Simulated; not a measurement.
A nudged elastic band was laid between two geometries of CH₅OSSi (9 atoms, charge 1, multiplicity 1).

All numbers below come from an electronic-structure code, RKS B3LYP-D4/def2-SVP.

```
movable images  : 5
climbing image  : yes
spring          : 5.0 eV/Å²
optimiser       : quadratic models (default)
start path      : through a guess of the saddle point
force threshold : 0.05 eV/Å
iteration limit : 60
end points      : relaxed
```

Initial state:

```xyz
9
Properties=species:S:1:pos:R:3
Si 0.868 0.076 -0.928
C -0.859 -0.017 -0.029
O -1.179 0.955 0.931
S -0.996 -0.510 1.759
H 1.106 -1.279 -1.475
H 1.811 0.458 0.154
H 0.664 1.129 -1.950
H -1.746 -0.418 -0.550
H 0.330 -0.395 2.089
```

Final state:

```xyz
9
Properties=species:S:1:pos:R:3
Si 0.903 -0.022 -0.897
C -0.732 -0.446 0.077
O -1.645 0.584 0.355
S -0.982 0.104 1.837
H 0.450 0.061 -2.305
H 1.838 -1.134 -0.615
H 1.333 1.279 -0.324
H -1.214 -1.433 -0.031
H 0.048 1.007 1.902
```

(1) What changes between the two ends?

(2) Give the energies along the band, and the barrier.

(3) What is the geometry of the highest image?

(4) What are the harmonic wavenumbers there?

## Answers

(1) No bond is made or broken. The dihedral H5–Si1–C2–S4 goes from 89 to -150°. The two ends are copies of one structure, up to a mirror image or an exchange of like atoms.

(2) The forces met the threshold. The highest image is number 3 of 0 to 6, 0.081 eV above the ends, which have the same energy within 2 meV. A vibrational analysis at the climbing image gives one clearly imaginary mode, 137i cm⁻¹: a first-order saddle point. Limits of this set-up: the dipole of an ion depends on the origin.

```csv
image,path coordinate (Å),energy (eV),dihedral H5–Si1–C2–S4 (°)
0,0.00,0.000,89
1,0.66,0.020,109
2,1.31,0.060,129
3,1.97,0.081,148
4,2.63,0.061,168
5,3.30,0.020,-171
6,3.96,0.000,-150
```

(3) 
```xyz
9
Properties=species:S:1:pos:R:3:forces:R:3
Si 0.892 0.004 -0.930 0.01 0.00 -0.01
C -0.815 -0.254 0.004 -0.04 0.03 0.01
O -1.467 0.847 0.583 0.02 -0.04 0.02
S -0.979 -0.157 1.857 -0.01 0.03 -0.01
H 0.785 -0.867 -2.120 0.00 0.00 0.00
H 1.948 -0.423 0.021 0.00 0.00 0.01
H 0.924 1.458 -1.211 0.00 0.01 0.00
H -1.521 -1.032 -0.335 0.01 -0.01 -0.01
H 0.232 0.424 2.131 0.00 -0.01 0.00
```

(4) 137i, 196, 263, 445, 548, 629, 640, 733, 768, 892, 918, 929, 1006, 1048, 1140, 1327, 2262, 2288, 2305, 2556, 3093 cm⁻¹.

Run time: 2.1 min on 1 thread of Arm Neoverse V1, with other jobs on the host, peak memory 0.18 GiB.
